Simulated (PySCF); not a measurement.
# How methods differ on the fine-structure interval of Rf⁹⁵⁺

Rf⁹⁵⁺ [He] 2s2 2p5 [2p1/2^2 2p3/2^3, M_J = 3/2] → Rf⁹⁵⁺ [He] 2s2 2p5 [2p1/2^1 2p3/2^4, M_J = 1/2], as a difference of total energies. Calculation: PySCF 2.14, in an uncontracted even-tempered set (16 s from 100 bohr⁻², ratio 2.4; 14 p from 140 bohr⁻², ratio 2.4; 5 d from 450 bohr⁻², ratio 2.6; 4 f from 680 bohr⁻², ratio 2.6); the two-component X2C-1e Hamiltonian. Correlated levels: nothing frozen; the 26 highest virtual spinors dropped. "Screened" scales the spin-orbit matrix elements by Boettger's factors to mimic the two-electron term; Breit and QED terms are absent.

```csv
method,fine-structure interval (cm⁻¹)
GHF (screened spin-orbit),59534000
GMP2 (screened spin-orbit),59538000
GHF (bare spin-orbit),61105000
```
